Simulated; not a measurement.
A set of 12 reactions (group exchange), with CCSD(T)/CBS values in kJ/mol:

```csv
reaction,ΔE
`B/N=C\Cl` + `COC(=N)Cl` → `BOC(=N)Cl` + `C/N=C/Cl`,-27.0
`C[NH][AlH][O][SiH3]` + `CC(=O)Br` → `[SiH3][O][AlH][Br]` + `CNC(C)=O`,-127.6
`N=C(O)[O][InH2]` + `[NH2][AlH][NH2]` → `N=[C](O)[Al]([NH2])[NH2]` + `[OH][InH2]`,-3.0
`B[SiH2]C(F)Cl` + `C#CF` → `BC#C` + `F[SiH2]C(F)Cl`,-349.4
`CCCC(C)CCC` + `B1CN1` → `CC1BN1` + `CCCC(C)CC`,-7.9
`O[SiH2][SiH2][SiH2]Cl` + `OBS` → `OB(S)[SiH2]Cl` + `O[SiH2][SiH3]`,26.4
`N/C=C(\N)F` + CH₄ → `C/C=C(\N)F` + NH₃,-21.3
`Cl[SiH2][SiH2][GeH3]` + `[SiH3][SiH3]` → `[SiH3][SiH2][SiH2][GeH3]` + `[SiH3]Cl`,-8.2
`CB(S)C(N)F` + `FCOC[SiH3]` → `CB(S)C[SiH3]` + `NC(F)OCF`,-90.7
`[BH2][GeH2][F]` + `[InH3]` → `[F][GeH2][InH2]` + BH₃,-55.2
`CC(F)C(F)F` + `FCOCF` → `FCOC(F)C(F)F` + `CCF`,8.8
`Cl[CH2][AlH][SeH]` + `[CH3][AlH][OH]` → `[OH][AlH][CH2][SeH]` + `[AlH2][CH2]Cl`,173.2
```

Calculated with an electronic-structure code (gas phase, PBE0-D4/def2-TZVP geometries, no zero-point term in ΔE). CCSD(T)/CBS adds triple-zeta CCSD(T) − MP2 to the extrapolated MP2 energy (def2 sets, frozen cores). This one scheme is used for every species. Double bonds are as drawn, so ΔE can hold a change between cis and trans. DFT in def2-TZVPP. B3LYP here is the variant with VWN-RPA as its local correlation; programs differ in this. Elements past krypton have def2 core potentials. For Br, Ge, In, Se outer-core shells are correlated without core-valence functions, which leaves a few kJ/mol of doubt a bond. Scalar relativity is left out up to krypton. Each species was taken in one conformer, which may not be the lowest. Close contacts that the SMILES don't draw, and that count in the energies: Se···Al 2.72 Å in `[OH][AlH][CH2][SeH]`.

(1) Give the mean, mean absolute and largest difference (level minus CCSD(T)/CBS, kJ/mol) for: PBE-D4, r2SCAN-D4, PBE0-D4, B3LYP-D4, ωB97X-V, ωB97M-V, B2PLYP, PBE0, CCSD/def2-TZVPP, CCSD(T)/def2-TZVPP, HF/def2-QZVPP, MP2/def2-QZVPP, SCS-MP2/def2-QZVPP, MP2/CBS(def2). (An estimate is asked.)

The largest T1 diagnostic in the set is 0.017, for `[OH][InH2]` (customary mark 0.02).

CCSD(T)/CBS is a level of theory with its own doubt, and the functionals carry their triple-zeta basis error, so these figures describe this set and don't rank the functionals.

Results:

(1) The program gave:
| level | mean | mean absolute | largest |
| --- | --- | --- | --- |
| PBE-D4 | 6.5 | 7.7 | 31.9 |
| r2SCAN-D4 | 3.7 | 4.4 | 18.0 |
| PBE0-D4 | 4.1 | 5.8 | 25.1 |
| B3LYP-D4 | 3.4 | 4.7 | 13.7 |
| ωB97X-V | 3.0 | 5.1 | 18.4 |
| ωB97M-V | 1.7 | 3.0 | 8.5 |
| B2PLYP | 1.3 | 2.5 | 7.5 |
| PBE0 | 4.0 | 6.3 | 24.1 |
| CCSD/def2-TZVPP | 0.4 | 2.5 | 6.1 |
| CCSD(T)/def2-TZVPP | 0.8 | 2.4 | 6.3 |
| HF/def2-QZVPP | -2.1 | 8.9 | 31.7 |
| MP2/def2-QZVPP | -2.2 | 3.1 | -13.8 |
| SCS-MP2/def2-QZVPP | -1.6 | 2.5 | -10.7 |
| MP2/CBS(def2) | -2.4 | 3.5 | -15.7 |

Wall-clock times of runs on species here (4 to 26 atoms): PBE-D4/def2-TZVPP single point (48 runs), 0.3 to 12 s each on 2 to 8 threads, plus one NVIDIA H100 GPU for 4 of the runs; B97M-V/def2-TZVPP single point (36 runs), 1 to 19 s each on 2 to 8 threads, plus one NVIDIA H100 GPU for 2 of the runs; CCSD(T)/def2-QZVPP single point (9 runs), 4.6 s to 8.8 min each on 2 to 4 threads, plus one NVIDIA H100 GPU for 2 of the runs; PBE0-D4/def2-TZVP vibrational analysis (33 runs), 1.7 s to 3.9 min each on 2 to 8 threads, plus one NVIDIA H100 GPU for one of the runs. They ran on various AMD EPYC, Arm Neoverse and Intel Xeon processors (where recorded). Some hosts and some GPUs were shared with other jobs. The program was a development build.
